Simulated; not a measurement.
Input:

Input:
```yaml
crystal:
  periodic: [false, false, false]
  atoms:
    - {symbol: B, position_ang: [-0.00000000, -0.00000000, -0.65016523]}
    - {symbol: F, position_ang: [0.00000000, 0.00000000, 0.56413896]}
    - {symbol: H, position_ang: [-0.00000000, -0.00000000, -1.82642451]}
basis:
  gaussian:
    orbitals: def2-TZVPD
hamiltonian:
  xc: {name: SVWN5}
total_charge: 1
output: {forces: true}
```

**Question.** What final total energy does it print?

**Answer.** -124.08034 Eh (SVWN5/def2-TZVPD). The basis has 86 functions.
